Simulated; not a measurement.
Reactions of C4H4O2, SMILES `C#CCC(=O)O`.

Program: an electronic-structure code. Geometries: PBE0-D4/def2-TZVP. ΔE: electronic, gas phase. CBS: MP2 limit from def2 TZ/QZ plus the TZ coupled-cluster correction, frozen cores. This one scheme is used for every species, atoms too. DFT in def2-TZVPP. Open shells (•) are unrestricted, without spin–orbit coupling. Spin–orbit coupling would lower the free atoms: a little for C, O. def2 core potentials past Kr. Bonds to As, Te are less sure, by a few kJ/mol each and by 10 to 20 or more in all where they break to atoms, as the def2 sets lack core-valence functions. Scalar relativity is left out up to krypton. One conformer a species, not always the lowest.

```tsv
reaction	HF/CBS(def2) (kJ/mol)	ωB97X-V (kJ/mol)	CCSD(T)/CBS(def2) (kJ/mol)
`C#CCC(=O)O` + `N[AsH][SiH3]` → `C#CN[AsH][SiH3]` + `CC(=O)O`	15	13	20
`C#CCC(=O)O` + H₂ → `CC(=O)O` + `C#C`	-73	-53	-55
`C#CCC(=O)O` + H₂Te → `O=C(O)[TeH]` + `C#CC`	13	-1	-6
`C#CCC(=O)O` → 4 C• + 4 H• + 2 O•	3168	4535	4531
```

Largest T1 diagnostic: 0.015, for `O=C(O)[TeH]`.

Wall-clock times of runs on species here: PBE0-D4/def2-TZVP vibrational analysis (9 runs), 0.15 s to 5.2 min each. They ran on 2 to 4 threads of various AMD EPYC, Arm Neoverse and Intel Xeon processors (where recorded). Some shared hosts; development build.
